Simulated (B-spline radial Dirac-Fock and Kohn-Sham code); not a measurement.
## Kohn-Sham estimates against Dirac-Fock for the levels of Ac

System: atomic actinium, configuration [Rn] 5f1 7s2 (an excited configuration).

The density-functional columns are spherical, spin-unpolarised Dirac-Kohn-Sham results without Breit or QED terms: −ε is minus the orbital energy of the initial state and ΔSCF the difference of two total energies. The reference in the last column comes from multi-electron Dirac-Fock with separately optimised hole states, Breit and Lamb-shift corrections added in first order. All numbers are from an atomic code on a B-spline grid, in eV; a selection of levels is shown. The Kohn-Sham columns are given as differences from the reference. For the 1s level of heavy atoms much of the gap between ΔSCF and the reference is the Breit and QED part, -655.3 eV here; for other levels the error of the functional can be larger.

| level | LDA −ε − DF | LDA ΔSCF − DF | Dirac-Fock |
| --- | --- | --- | --- |
| K | -79.4 | +646.9 | 106756.2 |
| L1 | -181.0 | -44.9 | 19856.5 |
| L2 | -113.2 | +65.7 | 19086.3 |
| L3 | -147.5 | -6.5 | 15874.5 |
| M1 | -108.7 | -69.7 | 5013.2 |
| M2 | -85.5 | -42.9 | 4666.6 |
| M3 | -86.4 | -49.9 | 3926.4 |
| M4 | -62.1 | -17.3 | 3375.5 |
| M5 | -64.7 | -22.0 | 3225.0 |
| N1 | -63.3 | -47.4 | 1280.0 |
| N2 | -53.2 | -37.2 | 1125.1 |
| N3 | -52.1 | -37.7 | 933.9 |
| N4 | -37.7 | -23.3 | 684.7 |
| N5 | -37.5 | -23.5 | 649.3 |
| N6 | -16.8 | -2.4 | 320.6 |
| N7 | -17.1 | -2.9 | 312.0 |
| O1 | -22.1 | -15.4 | 282.7 |
| O2 | -16.5 | -10.2 | 222.3 |
| O3 | -17.1 | -11.4 | 179.9 |
| O4 | -6.2 | -1.3 | 89.00 |
| O5 | -6.2 | -1.5 | 82.84 |
| O6,7 | -0.6 | +1.8 | 0.86 |
| P1 | -6.0 | -3.1 | 46.53 |
| P2 | -2.6 | +0.1 | 28.06 |
| P3 | -2.5 | -0.1 | 21.37 |
| Q1 | -0.8 | +0.7 | 5.66 |

Values without a named source are computed, but for edge energies of neutral atoms, which are taken from tables.
